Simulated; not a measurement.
Input (B3LYP-D3(BJ)/def2-TZVP):

Input:
```yaml
crystal:
  periodic: [false, false, false]
  atoms:
    - {symbol: In, position_ang: [0.82299041, 0.03648418, -0.09319520]}
    - {symbol: F, position_ang: [-0.61132333, 1.44780376, -1.20608202]}
    - {symbol: F, position_ang: [-0.19630496, -1.48770051, 1.29443423]}
basis:
  gaussian:
    orbitals: def2-TZVP
hamiltonian:
  xc: b3lyp
  dispersion: d3bj
total_charge: -1
relax: {f_tol: 0.002, max_steps: 150}
```

End of the output:

```
the calculation of the forces begins
reference -10616.10830548 eV, -390.1347843698 hartree; 20, 20 occupied and 92, 92 virtual orbitals, 777 factors
relax step   6: F+E_penalty+E_count = -10616.16222479 eV  Δ(F+E_penalty+E_count) = -3.400e-5 eV  max|allowed force component| = 3.353e-4 eV/Å  Δτ_max = 0.0024 Å  (32 SCF iters, accepted)
integrals: 0.03 GiB planned
777 factors; their error is unknown
mean field: 0.31 GiB planned
mean field evaluation 64: about -10616.1081 eV, gradient 1.9e-5 eV
mean field -10616.10806603 eV, -390.1347755702 hartree, gradient 2.0e-5 eV, S^2 0.000000; 1 other end points of the search recorded, 0 dependent functions left out
the calculation of the forces begins
reference -10616.10830548 eV, -390.1347843698 hartree; 20, 20 occupied and 92, 92 virtual orbitals, 777 factors
Total energy: -10616.16246423 eV, -390.1367746672 hartree
Atom 0 at     0.919364     0.040916    -0.103986 Å, force    -0.000197    -0.000009     0.000022 eV/Å
Atom 1 at    -0.620908     1.172546    -0.968105 Å, force     0.000145    -0.000326     0.000271 eV/Å
Atom 2 at    -0.283094    -1.216875     1.067248 Å, force     0.000052     0.000335    -0.000293 eV/Å
Dipole moment:     0.671790     0.030901    -0.075223 e Å
```
